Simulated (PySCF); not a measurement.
# Lr⁺: ionisation energy

Lr⁺ [Rn] 5f14 7s2 → Lr²⁺ [Rn] 5f14 7s1 [7s1/2^1, M_J = 1/2], as a difference of total energies. Computed with PySCF 2.14 in dyall-v3z, with the two-component X2C-1e Hamiltonian. Correlated levels: [Kr] 4d10 4f14 frozen; the 214 highest virtual spinors dropped. "Screened" scales the spin-orbit matrix elements by Boettger's factors to mimic the two-electron term; Breit and QED terms are absent.

```tsv
method	ionisation energy (eV)
GHF (spin-free)	13.052
GMP2 (spin-free)	14.405
GHF (screened spin-orbit)	13.095
GMP2 (screened spin-orbit)	14.446
```

Q: How much does correlation contribute at GMP2 (screened spin-orbit)?

A: 14.446 − (13.095) = 1.351 eV, measured against GHF (screened spin-orbit).

For comparison: 14.54 ± 0.04 eV (theoretical estimate listed by NIST; NIST Atomic Spectra Database, ionization energies).
